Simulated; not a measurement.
Reactions of FH₃Sb₂, SMILES `[F][SbH][SbH2]`.

Isolated molecules relaxed with PBE0-D4/def2-TZVP; ΔE leaves out vibrations. CCSD(T)/CBS is the MP2 limit (def2-TZVPP, def2-QZVPP) plus CCSD(T) − MP2 in def2-TZVPP, frozen cores. This one scheme is used for every species. Functionals use def2-TZVPP. Elements past krypton have def2 core potentials. For Sb outer-core shells are correlated without core-valence functions, which leaves a few kJ/mol of doubt a bond. One conformer a species, not always the lowest.

| reaction | B97M-V (kcal/mol) | CCSD/CBS(def2) (kcal/mol) | PBE-D4 (kcal/mol) | revPBE-D4 (kcal/mol) |
| --- | --- | --- | --- | --- |
| `[F][SbH][SbH2]` + fluoromethane → `[CH3][SbH2]` + `[F][SbH][F]` | -17.9 | -14.2 | -11.6 | -12.8 |
| `[F][SbH][SbH2]` + H₂S → `[F][SbH][SH]` + stibine | -2.0 | 3.0 | 2.2 | 1.6 |
| `[F][SbH][SbH2]` + `C=COB(O)O` → `C=C[O][SbH][F]` + `O[B](O)[SbH2]` | 39.0 | 41.2 | 39.4 | 38.0 |
| `[F][SbH][SbH2]` + `OBF` → `[F][SbH][F]` + `O[BH][SbH2]` | 36.3 | 39.3 | 38.3 | 37.0 |

(1) Give the CCSD(T)/CBS values in the same order. (Estimate.)

Largest T1 diagnostic: 0.015, for `C=C[O][SbH][F]`.

## Answers

(1) The program gave: -14.3, 3.0, 40.1, 38.8 kcal/mol.

Wall-clock times of runs on species here (3 to 11 atoms): revPBE-D4/def2-TZVPP single point (12 runs), 0.15 to 2.5 s each; PBE0-D4/def2-TZVP vibrational analysis (12 runs), 2.9 s to 2.4 min each. They ran on 2 to 4 threads of Arm Neoverse V1 or Arm Neoverse V2 (where recorded). Some hosts were shared, and the program was a development build.
